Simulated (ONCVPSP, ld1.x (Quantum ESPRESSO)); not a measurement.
## Pseudopotentials across the periodic table

Generated with ld1.x 7.5 (TM, RRKJ, ultrasoft, PAW), atompaw 4.2 or ONCVPSP 4.0.1. The cutoff is in Ry: for ld1.x and atompaw files where the sum of valence levels is converged to 10 mRy in a Bessel basis, for ONCV files where the hardest occupied wave has 1 mHa per electron of residual kinetic energy. The error is the largest all-electron minus pseudo excitation energy over each file’s own test configurations (ionisations up to +4, promotions, holes and added fractions of an electron), all of which were solved. The labels leave out finer settings (local radius, basis sizes, second energies), which also bear on the numbers. Spin-polarised tests are not counted. The rows are a selection from randomly drawn settings: files with unsolved tests, undetermined cutoffs or missed reference levels are left out.

A true bound ghost makes a file unfit for plane-wave use even where its test errors are small: the radial tests pick states by their node count and pass the ghost by.

```tsv
element	potential	cutoff (Ry)	largest error (meV)	bound ghosts
N	RRKJ, PBE, non-relativistic, rc 0.70/1.70 (sp), local s, core correction yes, reference 2s2 2p3	140	+1979	none
Ni	ONCV, PBE, fully relativistic, rc 1.40/1.25/0.90 (spd), local smoothed, core correction yes, reference 3s2 3p6 3d8 4s2, qcut 11.2/8.8/17.3, projectors 2/2/3	239	-5.6	none
Ga	ultrasoft, LDA (PZ), scalar-relativistic, rc 1.85/2.50/2.25 (spd), local smoothed, core correction no, reference 4s2 4p1	8	+127	d
Ga	TM, Wu–Cohen, fully relativistic, rc 1.60/1.70/1.40 (spd), local smoothed, core correction yes, reference 3d10 4s2 4p0.5	160	-194	none
As	ONCV, PBEsol, fully relativistic, rc 1.75/1.90/1.45 (spd), local smoothed, core correction yes, reference 4s2 4p3, qcut 4/4.4/6.2, projectors 2/2/1	30	-56	none
W	TM semilocal, PBE, scalar-relativistic, rc 1.85/2.55/1.55/2.20 (spdf), local d, core correction yes, reference 5d4 6s0 6p0	30	-121	none
Np	ONCV, PBE, scalar-relativistic, rc 2.45/2.20/2.75/2.32 (spdf), local smoothed, core correction yes, reference 5f4 6s2 6p6 6d1 7s1, qcut 5.6/7.1/3.7/10, projectors 2/2/2/2	59	-14	none
```

(1) Fill in the row for I: TM, PBE, scalar-relativistic, rc 1.84/2.04/1.28 (spd), local d, core correction yes, reference 4d10 5s2 5p4.5.

Results:

(1) cutoff 110 Ry, largest error -479 meV, bound ghosts: s, p.

Time and hardware: 8 timed runs behind this took 1.4 to 11 s of wall time each (median 2.5 s), on one thread (processor not recorded).
